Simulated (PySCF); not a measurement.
Spin states and ions at one geometry of [Ta(P5)(CO)2]2+

PySCF 2.14.0, RKS r2SCAN, Ta def2-SVP with ECP60, P def2-SVP, C def2-SVP, O def2-SVP; non-relativistic Hamiltonian with scalar-relativistic core potentials where named; density fitting; no spin-orbit coupling; singlets restricted, open shells unrestricted. The geometry is relaxed for charge +2, singlet, vacuum:

```xyz
10

Ta    0.0000   -0.1093   -0.0554
P     0.0000    1.8749    1.2202
P    -1.8802    0.6298    1.7806
P    -1.8214   -1.2839    1.0159
P     1.8214   -1.2839    1.0159
P     1.8802    0.6298    1.7806
C     1.4554   -0.1221   -1.9034
O     2.2038   -0.1066   -2.7398
C    -1.4554   -0.1221   -1.9034
O    -2.2038   -0.1066   -2.7398
```

Energies count from the relaxed state; an electron taken off or put on is at rest in vacuum. Charges and spins are Mulliken's.

```csv
state,energy (eV),spin squared,charge on Ta1 (e),spin on Ta1 (e),dipole about the centre of mass (D)
"charge +2, singlet, vacuum",0.00,0.00,0.52,0.00,0.39
"charge +2, triplet, vacuum",1.66,2.03,0.53,0.69,0.27
"charge +3, doublet, vacuum",17.98,0.77,0.60,0.34,2.38
"charge +1, doublet, vacuum",-11.61,0.78,0.43,0.33,2.03
```

What does the state charge +2, quintet, vacuum give?

energy (eV) 4.00, spin squared 6.06, charge on Ta1 (e) 0.51, spin on Ta1 (e) 0.41, dipole about the centre of mass (D) 0.15.

With an electron taken off (doublet) the charges change, summed by element, by Ta +0.08 e, P +0.78 e, C +0.01 e, O +0.12 e. The vertical ionisation energy is 17.98 eV, against −ε(HOMO) = 15.75 eV of the relaxed state. The level lies 2.2 eV too high, as is usual for semilocal functionals and global hybrids, which keep a self-interaction error.

With an electron put on (doublet) the charges change, summed by element, by Ta -0.09 e, P -0.72 e, C -0.05 e, O -0.14 e. The vertical electron affinity is 11.61 eV, against −ε(LUMO) = 13.72 eV of the relaxed state.

Open shells may have lower solutions than those found.

On relaxing from the template, bonds within or between ligands changed, so the formula names the start rather than the bonding at the end. No frequency check is given that shows the relaxed geometry to be a minimum.

Time and hardware: 6 timed runs behind this (inputs of 10 atoms) needed 15 s to 6.1 min of wall time each (median 21 s), on 4 threads of Arm Neoverse V1. The hosts were shared with other jobs, which can slow a run.
